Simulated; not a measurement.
H$_{5}$InO$_{2}$ (SMILES O.[OH][InH2]), singlet, geometry from GFN2-xTB (such geometries of metal compounds can be far from the true shape) (all electrons, no relativity); the program with SC-NEVPT2/STO-3G, CASSCF(6,6).

Here is a job for the program.
Input:
```yaml
crystal:
  periodic: [false, false, false]
  atoms:
    - {symbol: In, position_ang: [0.36717654, -0.21586586, -0.15458417]}
    - {symbol: H, position_ang: [0.91821626, -1.53730107, 0.72734113]}
    - {symbol: H, position_ang: [1.35125176, 0.82563874, -1.04604069]}
    - {symbol: O, position_ang: [-1.57283407, -0.17638216, -0.58848924]}
    - {symbol: H, position_ang: [-1.93598905, -0.72950361, -1.27464322]}
    - {symbol: O, position_ang: [-0.48880335, 1.28938179, 1.44725550]}
    - {symbol: H, position_ang: [-1.33667278, 0.91220515, 1.16271118]}
    - {symbol: H, position_ang: [-0.49535705, 2.20239111, 1.13512558]}
basis:
  gaussian:
    orbitals: STO-3G
magnetization: {spin_polarized: false}
correlation: {method: sc_nevpt2, electrons: all, active_space: {window: {electrons: 6, orbitals: 6}}}
```

**Question.** Predict the main parts of the log of this run.

**Answer.** 
```
Functional definition: HF
581 factors; integrals over basis functions are off by at most 4.0e-5 eV
mean field evaluation 1: about -158733.8910 eV, gradient 2.5e1 eV
mean field evaluation 2: about -158733.9409 eV, gradient 2.5e1 eV
mean field evaluation 4: about -158736.3600 eV, gradient 1.4e0 eV
mean field evaluation 8: about -158736.3711 eV, gradient 5.9e-4 eV
mean field -158736.37107078 eV, -5833.4540414746 hartree, gradient 4.1e-6 eV, S^2 0.000000; 0 other end points of the search recorded, 0 dependent functions left out
reference -158736.37107078 eV, -5833.4540414746 hartree; 35, 35 occupied and 7, 7 virtual orbitals, 581 factors
state -158737.86769598 eV, -5833.5090414361 hartree
state -158737.86769598 eV, -5833.5090414361 hartree; corrected -158739.67699770 eV, -5833.5755320479 hartree
Total energy: -158739.67699770 eV, -5833.5755320479 hartree
```
